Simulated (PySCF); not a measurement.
C4H12NbO4 (SMILES C[O][Nb+]([O]C)([O]C)[O]C), charge +1, singlet, geometry from GFN2-xTB (such geometries of metal compounds can be far from the true shape) (the multiplicity is a formal guess) (core potentials on Nb).

Input for PySCF:
```python
from pyscf import gto, scf, dft

mol = gto.M(
    atom='''
Nb   -0.000053    0.000114    0.000324
O    -1.472194    0.321210    0.923169
C    -2.630989    0.576866    1.653073
H    -2.528868    1.533975    2.180847
H    -3.490654    0.625853    0.972217
H    -2.789774   -0.226934    2.383607
O    -0.429292   -0.639343   -1.589916
C    -0.771037   -1.145480   -2.842116
H    -0.774173   -0.331737   -3.578884
H    -0.039530   -1.906810   -3.142627
H    -1.769815   -1.598487   -2.794974
O     0.989938   -1.182792    0.862421
C     1.771315   -2.115445    1.541274
H     2.423262   -2.636798    0.828427
H     2.387630   -1.602411    2.290904
H     1.121194   -2.844969    2.041374
O     0.911179    1.501294   -0.195148
C     1.631156    2.683359   -0.353991
H     0.968705    3.542432   -0.186111
H     2.455485    2.711580    0.370352
H     2.038972    2.730885   -1.372068
''',
    basis='def2-sv(p)',
    ecp={'Nb': 'def2-sv(p)'},
    charge=1,
    spin=0,
    verbose=4,
)

mf = dft.RKS(mol)
mf.xc = 'blyp'
mf.kernel()
```

**Question.** Predict the HOMO-LUMO gap from BLYP/def2-SV(P) (PySCF).

**Answer.** 5.61 eV

**Question.** What nuclear repulsion energy does BLYP/def2-SV(P) give?

**Answer.** 561.4181 Eh

**Question.** What is the computed number of basis functions (BLYP/def2-SV(P))?

**Answer.** 160

**Question.** Estimate the Mulliken (on the basis functions themselves) charges in atom order that BLYP/def2-SV(P) returns for this input.

**Answer.** Nb1 1.46, O2 -0.47, C3 -0.05, H4 0.13, H5 0.13, H6 0.13, O7 -0.47, C8 -0.05, H9 0.13, H10 0.13, H11 0.13, O12 -0.47, C13 -0.05, H14 0.13, H15 0.13, H16 0.13, O17 -0.47, C18 -0.05, H19 0.13, H20 0.13, H21 0.13

**Question.** What is the computed HOMO energy (BLYP/def2-SV(P))?

**Answer.** -10.96 eV

**Question.** What total energy does BLYP/def2-SV(P) give?

**Answer.** -516.892400 Ha

**Question.** Roughly what does it cost on one core?

**Answer.** very roughly 40 core-seconds.
